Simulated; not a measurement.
Reactions of `OC[CH2][SnH3]`.

Isolated molecules relaxed with PBE0-D4/def2-TZVP; ΔE leaves out vibrations. CBS: MP2 limit from def2 TZ/QZ plus the TZ coupled-cluster correction, frozen cores. This one scheme is used for every species. Functionals use def2-TZVPP. B3LYP here is the variant with VWN-RPA as its local correlation; programs differ in this. Elements past krypton have def2 core potentials. For Ga, In, Sn outer-core shells are correlated without core-valence functions, which leaves a few kJ/mol of doubt a bond. Scalar relativity is left out up to krypton. One conformer a species, not always the lowest. Close contacts that the SMILES don't draw, and that count in the energies: In···O 2.48 Å in `OC[CH2][InH2]`.

```csv
reaction,HF/CBS(def2) (kJ/mol),ωB97M-V (kJ/mol),B3LYP-D4 (kJ/mol)
`OC[CH2][SnH3]` + `CC(C)O[SiH3]` → `[SiH3][O][SnH3]` + `CC(C)CCO`,-95,-85,-83
`OC[CH2][SnH3]` + `BO` → `BOCCO` + `[SnH4]`,39,55,52
`OC[CH2][SnH3]` + `[F][GaH][Cl]` → `O[CH2][Ga]([F])[Cl]` + `[CH3][SnH3]`,-6,-16,-22
`OC[CH2][SnH3]` + `[SiH3]B[CH2][InH2]` → `[SiH3]B[CH2][SnH3]` + `OC[CH2][InH2]`,-8,3,3
`OC[CH2][SnH3]` + `NBF` → `FBN[CH2][SnH3]` + CH₃OH,52,53,46
`OC[CH2][SnH3]` + CH₄ → `CCO` + `[CH3][SnH3]`,-8,0,0
```

Problem. Give the CCSD(T)/CBS values in the same order. (Estimate.)

Solution. Computed: -89, 66, -16, 7, 53, 2 kJ/mol.

Largest T1 diagnostic: 0.014, for `[SiH3]B[CH2][InH2]`.

Wall times of runs on species here (4 to 18 atoms): PBE0-D4/def2-TZVPP single point (18 runs), 0.25 to 10 s each on 2 to 4 threads, plus one NVIDIA H100 GPU for one of the runs; PBE0-D4/def2-TZVP vibrational analysis (15 runs), 1.7 s to 4.7 min each on 2 to 4 threads. They ran on various AMD EPYC, Arm Neoverse and Intel Xeon processors (where recorded). Some hosts and some GPUs were shared, so the times are rough. The program was a development build.
